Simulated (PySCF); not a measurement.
**How exact exchange moves a shielding**

Molecule: `InChI=1S/C3H5.Al.H3N.2H/c1-2-3-1;;;;/h1H,2-3H2;;1H3;;`.

Structure with atom numbers: `[NH3+:1][AlH2-:2][CH:3]1[CH2:4][CH2:5]1`. Hydrogens are named by the atom that carries them. Ha(C4), Ha(C5) are cis to Al2 on the ring; Hb(C4), Hb(C5) are trans to Al2 on the ring.

GIAO shieldings (ppm, equivalent atoms averaged) in PySCF on the PBE0-D3(BJ)/def2-SVP geometry, basis pcSseg-1, gas phase, non-relativistic:

```tsv
functional	exact exchange (%)	σ(Al2)	σ(C4/C5)	σ(C3)
BLYP	0	394.5	173.2	182.9
BP86	0	397.7	177.2	187.5
PBE	0	396.5	177.6	187.8
B3LYP	20	406.3	178.0	188.5
mPW1PW91	25	412.8	181.9	193.2
BHandHLYP	50	423.5	184.1	195.4
HF	100	454.9	193.3	206.0
```

**Question.** Fit each shielding as a line in the percentage of exact exchange.

**Answer.** σ(Al2) = 396.1 + 0.58 x (rms 1.5 ppm); σ(C4/C5) = 176.0 + 0.17 x (rms 1.5 ppm); σ(C3) = 186.1 + 0.20 x (rms 1.8 ppm). The functionals also differ in their semilocal parts, which the line can't hold; Hartree–Fock has no correlation at all.

**Question.** What does the line predict for PBE0 (25 %), and what does the run give?

**Answer.** σ(Al2): 410.6 predicted, 412.2 computed; σ(C4/C5): 180.2 predicted, 182.9 computed; σ(C3): 191.1 predicted, 194.1 computed ppm.

Time and hardware: 8 timed runs behind this (inputs of 15 atoms) needed 8.4 to 26 s of wall time each (median 15 s), on one thread of Arm Neoverse N1 or Arm Neoverse V1. Of these: HF/pcSseg-1 NMR shielding, 8.4 s; PBE0/pcSseg-1 NMR shielding, 12 s; BLYP/pcSseg-1 NMR shielding, 25 s; BP86/pcSseg-1 NMR shielding, 26 s. This isn't a like-for-like benchmark. The hosts were shared with other jobs.
